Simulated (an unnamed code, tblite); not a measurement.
Isomers of Sn$_{3}$F$_{4}$⁺ (doublet), found by a short tight-binding search and relaxed with r2SCAN-D4/def2-SVP in the unnamed code.

In the def2 sets Sn takes a core potential; there is no spin–orbit coupling. The xTB rows come from tblite. HSE06 is defined as in plane-wave codes, on full-range PBE exchange. Correlated methods freeze 16 core orbitals; core or outer-core shells of Sn are correlated, in sets that lack core-valence functions.

Other spin states weren't relaxed.

A:

Cartesian coordinates in Å:
```
Sn -0.9832 -1.1493 1.0032
Sn 0.0037 0.0625 -2.1128
Sn 1.5991 0.6820 1.5122
F 0.2629 -1.5744 -0.8267
F -0.5091 0.8817 1.6885
F 1.1665 0.9718 -0.5853
F -1.5399 0.1257 -0.6791
```

B:

Cartesian coordinates in Å:
```
Sn 1.643 0.465 -2.067
Sn 0.655 -0.894 1.724
Sn -1.982 0.517 -0.055
F -1.019 -1.333 0.453
F -0.481 0.735 -1.447
F -0.460 0.912 1.406
F 1.644 -0.402 -0.014
```

C:

```xyz
7

Sn   -0.276    1.668    1.411
Sn    1.626   -0.982   -0.296
Sn   -1.388   -0.903   -0.978
F     0.156    0.882   -0.591
F    -1.709    0.234    0.971
F     0.454   -1.060   -2.132
F     1.136    0.161    1.614
```

D:

```xyz
7

Sn    1.885   -0.802   -0.715
Sn    0.045    2.015   -0.804
Sn   -1.142   -0.718    0.899
F    -0.351    1.354    1.146
F    -0.048   -1.604   -0.833
F     1.065   -0.797    1.215
F    -1.454    0.552   -0.909
```

**Question.** Estimate which lies lowest at each level, and how far above it the others are (eV).

**Answer.** 
```csv
level,A,B,C,D
GFN1-xTB,0.07,0.65,0.00,0.03
GFN2-xTB,0.15,0.00,0.35,0.40
HF/def2-SVP,0.78,0.00,1.36,0.98
HF/def2-TZVP,0.68,0.00,1.30,0.83
PBE-D4/def2-SVP,0.01,0.00,0.30,0.16
PBE-D4/def2-TZVP,0.00,0.01,0.34,0.15
r2SCAN-D4/def2-TZVP,0.04,0.00,0.45,0.15
PBE0-D4/def2-SVP,0.16,0.00,0.52,0.30
PBE0-D4/def2-TZVP,0.12,0.00,0.54,0.25
HSE06-D4/def2-TZVP,0.11,0.00,0.53,0.25
ωB97M-V/def2-TZVP,0.26,0.00,0.68,0.39
B2PLYP/def2-TZVP,0.24,0.00,0.65,0.39
MP2/def2-SVP,0.49,0.00,0.98,0.69
MP2/def2-TZVP,0.31,0.00,0.76,0.48
CCSD/def2-SVP,0.53,0.00,1.01,0.73
CCSD(T)/def2-SVP,0.47,0.00,0.92,0.66
```
Point groups (tolerance 0.1 Å): A not assigned, B C2v, C Cs, D C2v. Lower isomers may exist.

Time and hardware: inputs of 7 atoms, on Arm Neoverse V1. PBE-D4/def2-TZVP single point in the unnamed code (4 runs), 8 to 9.5 s each on 4 threads; PBE0-D4/def2-TZVP single point in the unnamed code (4 runs), 21 to 23 s each on 4 threads; CCSD(T)/def2-SVP single point in the unnamed code (4 runs), 4.1 to 4.5 min each on 4 threads. The hosts were shared with other jobs. The unnamed code was a development build.
